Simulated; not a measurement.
Reaction R1 → P1 + P2, each structure at its B3LYP-D3(BJ)/def2-TZVP stationary point, reached from a drawn start (curvature not checked).
R1, ClH5OSi (SMILES O.[SiH3]Cl) (charge 0, multiplicity 1):
```
atom    x (Å)    y (Å)    z (Å)
----  -------  -------  -------
Si    -0.0249  -0.0500   1.0455
Cl     0.0818  -0.1310   3.1292
H      1.3705  -0.0371   0.5716
H     -0.7390   1.1951   0.7201
H     -0.7494  -1.2595   0.6240
O     -0.2410   0.0672  -1.7451
H      0.1152   0.8738  -2.1331
H      0.1868  -0.6585  -2.2123
```
P1: HCl (SMILES Cl), charge 0, multiplicity 1.
P2, H4OSi (SMILES O[SiH3]) (charge 0, multiplicity 1):
```xyz
6

Si    -0.40014    -0.02183     0.00706
O      1.18319    -0.49616     0.04849
H     -0.49685     1.44858    -0.17319
H     -1.08852    -0.69840    -1.11481
H     -1.06271    -0.40392     1.27402
H      1.86503     0.17172    -0.04157
```

P less R. No zero-point or thermal terms. One arrangement of each flexible species, with no search for the lowest. No counterpoise correction.

Frozen-core correlation throughout.

The values were computed with an electronic-structure code (Gaussian orbitals). All values are computed, each at the level named.

Total energies in hartree:

```csv
structure,PBE/def2-TZVPPD,r2SCAN/def2-TZVPPD,CCSD(T)/aug-cc-pV(T+d)Z
R1,-827.597630,-827.928982,-826.989109
P1,-460.629111,-460.786916,-460.345691
P2,-366.956915,-367.131258,-366.634367
```

Question: Work out the reaction energy at each level in kcal/mol (1 hartree = 627.50947 kcal/mol), and say how far PBE/def2-TZVPPD lies from CCSD(T)/aug-cc-pV(T+d)Z.

Answer: 
- PBE/def2-TZVPPD: (-460.629111) + (-366.956915) − (-827.597630) = 0.011604 hartree = 7.28 kcal/mol
- r2SCAN/def2-TZVPPD: (-460.786916) + (-367.131258) − (-827.928982) = 0.010808 hartree = 6.78 kcal/mol
- CCSD(T)/aug-cc-pV(T+d)Z: (-460.345691) + (-366.634367) − (-826.989109) = 0.009051 hartree = 5.68 kcal/mol
PBE/def2-TZVPPD less CCSD(T)/aug-cc-pV(T+d)Z: 1.60 kcal/mol. CCSD(T)/aug-cc-pV(T+d)Z is the level counted from, the highest shown, and no exact or measured value.

The program is a quantum-chemistry and plane-wave code.
